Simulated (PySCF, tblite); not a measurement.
Isomers of C4H6F4, one GFN2-xTB conformer each. Single-point energies are computed at PBE0/pcSseg-1 (PySCF, gas phase, no added dispersion term), electronic only.

```csv
SMILES,GFN2-xTB relative energy (kcal/mol)
CC(C)(F)C(F)(F)F,0.4
FCC[C@@H](F)C(F)F,9.9
C[C@H](CF)C(F)(F)F,0.0
CC(C(F)F)C(F)F,3.7
```

Conformers: `[F:1][CH2:2][CH2:3][C@@H:4]([F:5])[CH:6]([F:7])[F:8]` with F1–C2–C3–C4 -71°, C2–C3–C4–F5 -54°, C3–C4–C6–F7 169°; `[CH3:1][C@H:2]([CH2:3][F:4])[C:5]([F:6])([F:7])[F:8]` with C1–C2–C3–F4 67°; `[CH3:1][CH:2]([CH:3]([F:4])[F:5])[CH:6]([F:7])[F:8]` with C1–C2–C3–F4 -60°, C1–C2–C6–F7 180°.

Q: What does PBE0/pcSseg-1 give for the same structures?

A: 
```
            SMILES  PBE0/pcSseg-1 E (Eh)  PBE0/pcSseg-1 (kcal/mol)  GFN2-xTB (kcal/mol)  point group
  CC(C)(F)C(F)(F)F            -554.82182                       0.0                  0.4           Cs
C[C@H](CF)C(F)(F)F            -554.81584                       3.8                  0.0           C1
    CC(C(F)F)C(F)F            -554.80924                       7.9                  3.7           C1
 FCC[C@@H](F)C(F)F            -554.79179                      18.8                  9.9           C1
```

GFN2-xTB puts C[C@H](CF)C(F)(F)F lowest instead; measured from each level's own lowest isomer, the values differ by up to 8.9 kcal/mol (FCC[C@@H](F)C(F)F: 9.9 against 18.8). 

Q: Which frontier levels, dipoles and rotational constants go with these structures?

A: 
```
            SMILES  HOMO (eV, PBE0/pcSseg-1)  LUMO (eV)  dipole (D)     A, B, C (MHz)
  CC(C)(F)C(F)(F)F                     -9.92       1.48        2.58  2616, 1807, 1777
C[C@H](CF)C(F)(F)F                     -9.82       1.57        0.76  3193, 1385, 1200
    CC(C(F)F)C(F)F                     -9.59       1.64        0.62  3153, 1349, 1146
 FCC[C@@H](F)C(F)F                     -9.33       1.26        2.84  2660, 1544, 1200
```

Q: What happens when harmonic zero-point energies from GFN2-xTB frequencies are added?

A: 
```tsv
SMILES	ZPE (kcal/mol)	electronic (kcal/mol)	with ZPE (kcal/mol)
CC(C)(F)C(F)(F)F	61.0	0.0	0.0
C[C@H](CF)C(F)(F)F	61.7	3.8	4.4
CC(C(F)F)C(F)F	61.8	7.9	8.6
FCC[C@@H](F)C(F)F	61.9	18.8	19.7
```

The zero-point energies span 0.9 kcal/mol. The order is unchanged.

Wall-clock times with 14 atoms in the input: PBE0/pcSseg-1 NMR shielding in PySCF (4 runs), 36 to 48 s each. They ran on one thread of Arm Neoverse N1. The hosts were shared, so the times are rough.
